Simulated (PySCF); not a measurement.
One of the candidates below gave these computed data.

All candidates are C5H10O3.

| technique | computed result |
| --- | --- |
| 13C NMR | chemical shifts (computed TMS as zero) by class: 176.7 (1 C), 97.3 (1 C), 59.1 (1 C), 23.4 (1 C), 23.4 (1 C) ppm [GIAO PBE0/pcSseg-1] |
| 1H NMR | chemical shifts (computed TMS as zero) by class: 6.25 (1 H), 3.56 (3 H), 2.14 (3 H), 1.35 (3 H) ppm [GIAO PBE0/pcSseg-1] |
| Dipole | 1.01 D [PBE0/pcSseg-1] |
| NMR, other nuclei | isotropic shieldings of nuclei other than C and H, by class: -94 (1 O), 78 (1 O), 261 (1 O) ppm [GIAO PBE0/pcSseg-1] |
| Rotational structure | rotational constants A, B, C: 2.951, 1.484, 1.195 GHz [GFN2-xTB] |

Electronic properties: PySCF, gas phase, density fitting. Levels stand in brackets. The structure is a single GFN2-xTB conformer in the gas phase; no vibrational or solvent corrections. NMR classes are plain means over equivalent atoms (diastereotopic ones count apart unless rotation or inversion swaps them), as if these changed places fast.

Problem. Which candidate is it?
A. `COCOCC(C)=O`
B. `CCCOC(=O)OC`
C. `CO[C@H](C)OC(C)=O`

Solution. C. It is `CO[C@H](C)OC(C)=O`. Numbering: `[CH3:1][O:2][C@H:3]([CH3:4])[O:5][C:6]([CH3:7])=[O:8]`. Its formula, C5H10O3, gives 1 degree of unsaturation: 0 rings and 1 π bond in the structure found. 5 carbons fall into 5 classes; from least to most shielded: ester carbonyl carbon [C6] (176.7 ppm), sp3 carbon bearing two oxygens [C3] (97.3 ppm), methoxy carbon [C1] (59.1 ppm), methyl carbon next to a carbonyl [C7] (23.4 ppm), methyl carbon [C4] (23.4 ppm). Hydrogen classes from least to most shielded: 1 H on an sp3 carbon bearing two oxygens, C3 (6.25 ppm), 3 H on a methoxy carbon, C1 (3.56 ppm), 3 H on a methyl carbon next to a carbonyl, C7 (2.14 ppm), 3 H on a methyl carbon, C4 (1.35 ppm, a mean of values up to 0.7 ppm apart in this geometry). The other shieldings belong to: -94 ppm, ester carbonyl oxygen [O8]; 78 ppm, ester single-bonded oxygen [O5]; 261 ppm, ether oxygen [O2]. The optimised geometry has point group C1 and is an asymmetric top.

The others, at the same levels:
- `CCCOC(=O)OC` fails: its computed 13C shifts are 163.7 (1 C), 73.5 (1 C), 56.3 (1 C), 25.7 (1 C), 11.2 (1 C) ppm, 1H shifts are 3.99 (2 H), 3.89 (3 H), 1.76 (2 H), 0.99 (3 H) ppm and rotational constant A is 8.094 GHz (against 2.951 GHz).
- `COCOCC(C)=O` fails: its computed 13C shifts are 214.8 (1 C), 98.7 (1 C), 75.5 (1 C), 56.5 (1 C), 22.7 (1 C) ppm, 1H shifts are 4.96 (2 H), 4.07 (2 H), 3.52 (3 H), 2.31 (3 H) ppm and rotational constant A is 4.144 GHz (against 2.951 GHz).

Each candidate is one conformer, not necessarily the lowest. The conformers computed, where there is a choice (atom-mapped SMILES and torsion angles):
- `[CH3:1][O:2][C@H:3]([CH3:4])[O:5][C:6]([CH3:7])=[O:8]`: C1–O2–C3–C4 -171°, O2–C3–O5–C6 -104°, C3–O5–C6–C7 180°
- `[CH3:1][CH2:2][CH2:3][O:4][C:5](=[O:6])[O:7][CH3:8]`: C1–C2–C3–O4 180°, C2–C3–O4–C5 180°, C3–O4–C5–O6 0°, O4–C5–O7–C8 180°
- `[CH3:1][O:2][CH2:3][O:4][CH2:5][C:6]([CH3:7])=[O:8]`: C1–O2–C3–O4 -67°, O2–C3–O4–C5 -66°, C3–O4–C5–C6 172°, O4–C5–C6–C7 4°

Time and hardware: 5 timed runs behind this (inputs of 18 atoms) took 24 to 77 s of wall time each (median 43 s), on one thread of various Arm Neoverse processors (where recorded). Some hosts were shared, so the times are rough.
